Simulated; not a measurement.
trans-Si(OMe2)2Cl4 (C4H12Cl4O2Si). Charge 0, multiplicity 1. Geometry r2SCAN-D4/def2-SVP.

```xyz
23

Si   -0.007   -0.059   -0.055
O    -1.605    0.815   -0.825
C    -1.739    2.245   -0.921
C    -2.864    0.131   -0.976
H    -0.733    2.671   -0.899
H    -2.334    2.618   -0.073
H    -2.231    2.473   -1.878
H    -3.524    0.384   -0.133
H    -3.306    0.448   -1.932
H    -2.656   -0.942   -0.991
O     1.586   -0.970    0.680
C     1.901   -0.974    2.085
C     2.709   -1.349   -0.138
H     0.975   -0.774    2.630
H     2.649   -0.195    2.297
H     2.287   -1.972    2.341
H     3.501   -0.590   -0.050
H     3.062   -2.331    0.208
H     2.355   -1.414   -1.171
Cl   -1.249   -1.168    1.345
Cl    1.237    1.065   -1.441
Cl    0.197    1.541    1.410
Cl   -0.211   -1.654   -1.514
```

Single mean-field runs in def2-TZVP are fitted with def2-universal-jkfit.

**Question.** Estimate the orbital energies around the gap (eV) with PBE-D4/def2-SVP, PBE-D4/def2-TZVP, r2SCAN-D4/def2-TZVP, PBE0-D4/def2-TZVP, BHLYP-D4/def2-TZVP.

**Answer.** 
```tsv
orbital	PBE-D4/def2-SVP	PBE-D4/def2-TZVP	r2SCAN-D4/def2-TZVP	PBE0-D4/def2-TZVP	BHLYP-D4/def2-TZVP
HOMO−9	-7.56	-7.72	-8.10	-9.32	-10.86
HOMO−8	-7.55	-7.71	-8.10	-9.32	-10.84
HOMO−7	-7.30	-7.52	-7.90	-8.81	-10.06
HOMO−6	-7.12	-7.38	-7.73	-8.77	-9.88
HOMO−5	-6.68	-6.92	-7.28	-8.38	-9.68
HOMO−4	-6.68	-6.92	-7.28	-8.38	-9.67
HOMO−3	-6.54	-6.82	-7.17	-8.22	-9.46
HOMO−2	-6.37	-6.68	-7.02	-8.07	-9.31
HOMO−1	-6.37	-6.68	-7.02	-8.07	-9.31
HOMO	-5.57	-5.87	-6.19	-7.23	-8.43
LUMO	-1.14	-1.56	-1.25	-0.58	0.52
LUMO+1	0.50	-0.13	0.28	0.89	1.67
LUMO+2	0.53	0.11	0.64	0.99	1.69
LUMO+3	0.88	0.44	1.16	1.31	2.26
LUMO+4	1.50	0.73	1.40	1.73	2.64
LUMO+5	1.99	1.22	1.87	2.12	2.78
```

Wall-clock times with 23 atoms in the input: PBE-D4/def2-SVP single point, 2.2 s; BHLYP-D4/def2-TZVP single point, 2.3 s; PBE-D4/def2-TZVP single point, 2.6 s; PBE0-D4/def2-TZVP single point, 3.4 s; r2SCAN-D4/def2-TZVP single point, 3.5 s. They ran on one NVIDIA H100 GPU, with 2 threads of AMD EPYC 7R13. Each time covers all that its run computed. The hosts and some GPUs were shared, so the times are rough. The program was a development build.
